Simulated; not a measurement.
Reactions of CH$_{3}$BClF, SMILES `FCBCl`.

Calculated with an electronic-structure code (gas phase, PBE0-D4/def2-TZVP geometries, no zero-point term in ΔE). CCSD(T)/CBS adds triple-zeta CCSD(T) − MP2 to the extrapolated MP2 energy (def2 sets, frozen cores). This one scheme is used for every species, atoms too. Functionals use def2-TZVPP. No spin–orbit coupling; open shells (•) take unrestricted orbitals. Spin–orbit coupling would lower the free atoms: a little for B, C, Cl, F. def2 core potentials past Kr. For Ga, Ge, Se, Sn, Te outer-core shells are correlated without core-valence functions, so the limit isn't a true one: a few kJ/mol of doubt a bond, and 10 to 20 or more in all where bonds break to atoms. Scalar relativity is left out up to krypton. One conformer a species, not always the lowest.

```json
{"reaction": "`FCBCl` + `C=C(O)F` → `OB(Cl)CF` + `C=CF`", "ωB97X-V (kJ/mol)": "-161", "B2PLYP (kJ/mol)": "-168", "CCSD(T)/CBS(def2) (kJ/mol)": "-172"}
{"reaction": "`FCBCl` + `[GeH3][O]C[TeH]` → `ClBC[O][GeH3]` + `FC[TeH]`", "ωB97X-V (kJ/mol)": "3", "B2PLYP (kJ/mol)": "6", "CCSD(T)/CBS(def2) (kJ/mol)": "5"}
{"reaction": "`FCBCl` + `[SnH4]` → `FC[BH][SnH3]` + HCl", "ωB97X-V (kJ/mol)": "102", "B2PLYP (kJ/mol)": "104", "CCSD(T)/CBS(def2) (kJ/mol)": "93"}
{"reaction": "`FCBCl` + `CCO` → `CCOBCl` + `CF`", "ωB97X-V (kJ/mol)": "-147", "B2PLYP (kJ/mol)": "-152", "CCSD(T)/CBS(def2) (kJ/mol)": "-150"}
{"reaction": "`FCBCl` + `C[NH][SnH]([F])[O]C` → `FBCF` + `C[NH][SnH]([Cl])[O]C`", "ωB97X-V (kJ/mol)": "-78", "B2PLYP (kJ/mol)": "-80", "CCSD(T)/CBS(def2) (kJ/mol)": "-80"}
{"reaction": "`FCBCl` + H–F → `FBCF` + HCl", "ωB97X-V (kJ/mol)": "-49", "B2PLYP (kJ/mol)": "-51", "CCSD(T)/CBS(def2) (kJ/mol)": "-43"}
{"reaction": "`FCBCl` + `C[SiH2][GaH2]` → `FC[B](Cl)[GaH2]` + `C[SiH3]`", "ωB97X-V (kJ/mol)": "15", "B2PLYP (kJ/mol)": "16", "CCSD(T)/CBS(def2) (kJ/mol)": "13"}
{"reaction": "`FCBCl` → B• + C• + Cl• + F• + 3 H•", "ωB97X-V (kJ/mol)": "2555", "B2PLYP (kJ/mol)": "2526", "CCSD(T)/CBS(def2) (kJ/mol)": "2537"}
{"reaction": "`FCBCl` + `C[SeH]` → `C[Se]BCF` + HCl", "ωB97X-V (kJ/mol)": "12", "B2PLYP (kJ/mol)": "10", "CCSD(T)/CBS(def2) (kJ/mol)": "3"}
{"reaction": "`FCBCl` + `C#CNCN` → `NB(Cl)CF` + `C#CNC`", "ωB97X-V (kJ/mol)": "-177", "B2PLYP (kJ/mol)": "-181", "CCSD(T)/CBS(def2) (kJ/mol)": "-181"}
```

Largest T1 diagnostic: 0.014, for B•.

Wall-clock times of runs on species here (2 to 14 atoms): PBE0-D4/def2-TZVPP single point (25 runs), 0.15 to 10 s each on 2 to 4 threads, plus one NVIDIA H100 GPU for 2 of the runs; wB97X-V/def2-TZVPP single point (25 runs), 0.4 to 14 s each on 2 to 4 threads, plus one NVIDIA H100 GPU for 2 of the runs; CCSD(T)/def2-TZVPP single point (25 runs), 0.25 s to 4.4 min each on 2 to 4 threads, plus one NVIDIA H100 GPU for 2 of the runs; PBE0-D4/def2-TZVP vibrational analysis (18 runs), 1.2 s to 5.1 min each on 2 to 4 threads. They ran on various AMD EPYC, Arm Neoverse and Intel Xeon processors (where recorded). Some hosts and some GPUs were shared, so the times are rough. The program was a development build.
